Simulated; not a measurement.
The numbers below are computed, except where a source is named.
Te II, 51 electrons, occupied as [Kr] 4d10 5s2 5p3.

Code: a radial shooting solver on a logarithmic mesh with Libxc functionals. Model: scalar-relativistic Kohn-Sham, PBE, spin-polarised, spherical densities, finite nucleus; open shells are filled with parallel spins first (spin-orbit coupling, left out, can overturn this in heavy ions); Fermi nuclear charge, rms radius 4.7423 fm.

Energy parts (eV):
| part | energy |
|---|---|
| total | -184873.573 |
| kinetic | 193690.141 |
| electron-nucleus | -446762.146 |
| Hartree | 72969.248 |
| exchange-correlation | -4770.816 |

Orbitals (lengths in bohr, moments of r in powers of bohr; r(max) is where P^2 peaks):
orbital  occ.  eigenvalue (eV)   r(max)      <r>
1s up       1        -31635.87  0.01794  0.02781
1s down     1        -31635.78  0.01794  0.02781
2s up       1        -4858.950   0.1014   0.1199
2s down     1        -4858.915   0.1014   0.1199
2p up       3        -4362.917  0.08123   0.1048
2p down     3        -4362.847  0.08123   0.1048
3s up       1        -974.0780   0.2926   0.3221
3s down     1        -974.0036   0.2926   0.3221
3p up       3        -812.8157   0.2863   0.3202
3p down     3        -812.7304   0.2863   0.3202
3d up       5        -568.9528   0.2379   0.2968
3d down     5        -568.8723   0.2379   0.2968
4s up       1        -173.3009   0.7010   0.7647
4s down     1        -173.1177   0.7012   0.7646
4p up       3        -123.3354   0.7379   0.8213
4p down     3        -123.1418   0.7381   0.8206
4d up       5         -50.6285   0.8109   0.9737
4d down     5         -50.2793   0.8106   0.9670
5s up       1         -24.2539    1.789    2.036
5s down     1         -22.0650    1.761    2.023
5p up       3         -14.5315    2.111    2.462
5p down     0         -12.2306    2.094    2.499

The highest occupied level is 5p up at -14.531 eV. Spin moment in Bohr magnetons: 3. The spin density at the nucleus is -2.855 e/bohr^3 (1s -0.377, 2s 0.115, 3s 0.073, 4s 0.244, 5s -2.910).

Time and hardware: the calculation behind this took 0.21 s of wall time on one thread (processor not recorded).
